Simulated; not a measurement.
C₇H₉N, SMILES `NCc1ccccc1`, relaxed with RKS PBE-D4/def2-SVP from a rough embedded geometry. The force threshold is 0.03 eV/Å; the program also tests the step.

Total charge 0; spin multiplicity 1.

Start:

```xyz
17

N     0.743    2.578   -0.578
C    -0.513    1.843   -0.389
C    -0.328    0.353   -0.061
C    -0.163    0.023    1.258
C     0.001   -1.393    1.558
C     0.105   -2.332    0.513
C    -0.020   -1.885   -0.820
C    -0.205   -0.526   -1.098
H     1.320    2.043   -1.330
H     1.327    2.390    0.268
H    -1.076    2.322    0.390
H    -1.091    1.976   -1.317
H    -0.234    0.617    2.091
H     0.114   -1.752    2.560
H     0.231   -3.378    0.728
H     0.074   -2.638   -1.634
H    -0.286   -0.242   -2.140
```

| step | energy (eV) | largest force (eV/Å) | largest move (Å) |
| --- | --- | --- | --- |
| 1 | -8877.5545 | 5.310 | 0.000 |
| 2 | -8877.9791 | 2.090 | 0.089 |
| 3 (rejected) | -8877.9100 | 2.238 | 0.129 |
| 4 | -8878.0867 | 0.251 | 0.049 |
| 5 (rejected) | -8878.0832 | 0.207 | 0.070 |
| 6 | -8878.0940 | 0.045 | 0.035 |
| 7 | -8878.0944 | 0.013 | 0.014 |

End:

```xyz
17

N     0.786    2.575   -0.582
C    -0.482    1.859   -0.393
C    -0.337    0.381   -0.075
C    -0.213   -0.063    1.258
C     0.012   -1.416    1.551
C     0.117   -2.353    0.510
C    -0.010   -1.927   -0.822
C    -0.236   -0.573   -1.108
H     1.322    2.107   -1.326
H     1.363    2.459    0.263
H    -1.044    2.361    0.424
H    -1.089    1.983   -1.315
H    -0.300    0.668    2.080
H     0.101   -1.744    2.598
H     0.291   -3.416    0.737
H     0.062   -2.657   -1.643
H    -0.342   -0.245   -2.156
```

Run time 23 s (2 threads of an AMD EPYC 7R13 on a shared host); peak host memory 0.25 GiB.
